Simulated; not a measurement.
Reactions of `[GeH3][SiH2][GeH3]`.

Gas-phase electronic energies from the program, PBE0-D4/def2-TZVP geometries. CBS: MP2 limit from def2 TZ/QZ plus the TZ coupled-cluster correction, frozen cores. This one scheme is used for every species. Functionals use def2-TZVPP. For Ge outer-core shells are correlated without core-valence functions, which leaves a few kJ/mol of doubt a bond. Scalar relativity is left out up to krypton. One conformer a species, not always the lowest.

```
                                                                                 reaction  CCSD/CBS(def2) (kcal/mol)  revPBE-D4 (kcal/mol)
`[GeH3][SiH2][GeH3]` + `C#[C][Al]([CH3])[F]` → `C#C[SiH2][GeH3]` + `[CH3][Al]([F])[GeH3]`                        5.7                   4.9
                  `[GeH3][SiH2][GeH3]` + `BOC(C)=O` → `BO[C](=O)[GeH3]` + `C[SiH2][GeH3]`                        8.8                   8.7
                                   `[GeH3][SiH2][GeH3]` + CH₃SH → `CS[SiH2][GeH3]` + GeH₄                       -7.8                  -8.2
                    `[GeH3][SiH2][GeH3]` + `CN(C)BF` → `C[N]([GeH3])BF` + `C[SiH2][GeH3]`                       -9.5                  -6.3
```

**Question.** Give the CCSD(T)/CBS values in the same order. (Best estimate.)

**Answer.** The program gave: 5.7, 8.4, -8.1, -9.4 kcal/mol.

Largest T1 diagnostic: 0.015, for `BO[C](=O)[GeH3]`.

Wall-clock times of runs on species here (5 to 12 atoms): revPBE-D4/def2-TZVPP single point (12 runs), 0.3 to 2.7 s each; PBE0-D4/def2-TZVP vibrational analysis (12 runs), 7.5 s to 2.8 min each. They ran on 2 to 4 threads of various Arm Neoverse and Intel Xeon processors (where recorded). Some hosts were shared, and the program was a development build.
